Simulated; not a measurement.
Someone proposes this structure and relaxes it. Cyclotrisilazane, multiplicity 1.

```xyz
15

Si     1.6491    -0.4166    -0.5106
N      0.5118    -1.5124     0.1814
Si    -1.1706    -1.2980     0.4105
N     -1.4211     0.4022     0.5997
Si    -0.5506     1.7074    -0.0275
N      1.1325     1.1659    -0.2623
H      1.8297    -0.6887    -1.9999
H      2.9513    -0.6298     0.1935
H      0.8128    -2.5070     0.2029
H     -2.0088    -1.8324    -0.7195
H     -1.5466    -1.9403     1.7195
H     -2.3366     0.6541     0.9597
H     -0.4932     2.7767     0.9711
H     -1.0910     2.2146    -1.2612
H      1.7312     1.9043    -0.4572
```
Charge 0, spin multiplicity 1.

Q: Does this structure survive relaxation with PBE0/def2-TZVP, unrestricted as run, and what comes out?

A: After 17 energy evaluations the energy has fallen by 8.66 kcal/mol and the intended bonds are there. The end point (Cs): minimum.

Final geometry:
```xyz
15

Si     1.6935    -0.4017    -0.4252
N      0.2645    -1.3757    -0.4295
Si    -1.1611    -1.2529     0.5419
N     -1.4578     0.4352     0.6969
Si    -0.5495     1.5827    -0.2279
N      1.1406     1.2105    -0.1864
H      2.3674    -0.6522    -1.7298
H      2.6719    -0.7308     0.6506
H      0.2408    -2.0977    -1.1350
H     -2.2176    -2.0172    -0.1781
H     -1.0409    -1.8392     1.9074
H     -1.9320     0.7684     1.5221
H     -0.7514     2.9324     0.3621
H     -1.0236     1.5679    -1.6343
H      1.7551     1.8702     0.2654
```

No other multiplicity that converged ends lower. At the end point <S²> = 0.00. Bonds are judged by distance (1.2 times the sum of covalent radii, 1.32 for bridging hydrogen, 1.5 where pieces are held stiffly; atoms across a flat four-ring of two O, N, S or halogen bridges, and doubly bridged s-block atoms, are not joined).
